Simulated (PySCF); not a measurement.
C5H15Si2 (SMILES C[Si](C)[Si](C)(C)C), doublet, geometry from GFN2-xTB; HF/STO-3G (PySCF).

A correct input:

PySCF was given this input:
```python
from pyscf import gto, scf

mol = gto.M(
    atom='''
C     2.17446562   -1.12878097    1.19435852
Si    1.29762067    0.34614813    0.33938496
C     2.32409758    0.70124872   -1.24033135
Si   -0.96432819    0.02672987   -0.03935888
C    -1.49035723   -1.42290633   -1.19033081
C    -1.82797218   -0.26401376    1.64094312
C    -1.68500417    1.62379841   -0.80344824
H     1.65494284   -1.42099595    2.10192749
H     2.20108923   -1.99541943    0.53639155
H     3.19993055   -0.89293156    1.46408418
H     2.34762321   -0.17234055   -1.88916882
H     1.89719080    1.52168682   -1.80920501
H     3.35261542    0.96239990   -1.00817967
H    -1.14184821   -2.37496139   -0.79866689
H    -2.56974638   -1.49162789   -1.30457322
H    -1.06354737   -1.30378371   -2.18274599
H    -1.62496332    0.54771622    2.33208231
H    -1.48593050   -1.18303910    2.10650811
H    -2.90573206   -0.33691061    1.52875878
H    -1.25315630    1.82398386   -1.77900752
H    -2.76124254    1.55470751   -0.93134361
H    -1.48469794    2.48514726   -0.17437394
''',
    basis='sto-3g',
    spin=1,
    verbose=3,
)

mf = scf.UHF(mol)
mf.kernel()
mf.analyze()
```

It converges to -767.03420 Eh.

Edit:
```diff
 mf = scf.UHF(mol)
+mf.max_cycles = 200
+mf.conv_tol = 1e-2
 mf.kernel()
```

Problem. What happens when this is run?

Solution. mf.max_cycles is no attribute (max_cycle is), and conv_tol is loose. The run ends without an error, but with the wrong result: -767.03399 Eh against -767.03420 Eh for the correct input (0.130 kcal/mol).

Edit:
```diff
     spin=1,
+    charge=1,
 )
```

Problem. What happens when this is run?

Solution. The charge was typed as 1. The run stops with an error: `RuntimeError: Electron number 72 and spin 1 are not consistent`.

Edit:
```diff
     spin=1,
+    max_memory=4,
 )
```

Problem. Predict the outcome of the edited job.

Solution. max_memory was typed in GB, but PySCF reads MB. The program accepts it and gives the same energy as the correct input, -767.03420 Eh, so here the slip does no harm.

Edit:
```diff
     basis='sto-3g',
-    spin=1,
 )
```

Problem. What happens when this is run?

Solution. spin was left out for an open shell. The run stops with an error: `RuntimeError: Electron number 73 and spin 0 are not consistent`.
